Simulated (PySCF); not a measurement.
Gas-phase reaction: 2 In(CH3)3 + CHF3 ⇌ 2 InH + 3 CH3F + C4H8 (isobutene)

Method: PySCF energies plus ideal-gas RRHO corrections (1 bar). † marks an energy on the PBE0/def2-TZVP geometry and frequencies; other levels use their own. MP2 freezes the core. All species are closed-shell singlets. B3LYP is the form with VWN-RPA correlation. In: scalar-relativistic def2 core potential, no spin-orbit coupling. InH: computed as isolated molecules; such fragments, hydroxides, amides, oligomers or adducts are transient or little studied in the gas. MP2 isn't extrapolated to the basis-set limit.

PBE/def2-SVP gives ΔH°(298 K) = 206 kJ.

Task: What do B3LYP/def2-TZVP†, BLYP/def2-TZVP†, MP2/def2-SVP† give?

Result: B3LYP/def2-TZVP†: 145 kJ; BLYP/def2-TZVP†: 118 kJ; MP2/def2-SVP†: 251 kJ. For scale, ΔH°(298 K) is 206 kJ at this level, 243 kJ at ωB97M-V/def2-TZVP†, and runs from 111 to 317 kJ over the 15 levels computed († marks an energy on the PBE0/def2-TZVP geometry).
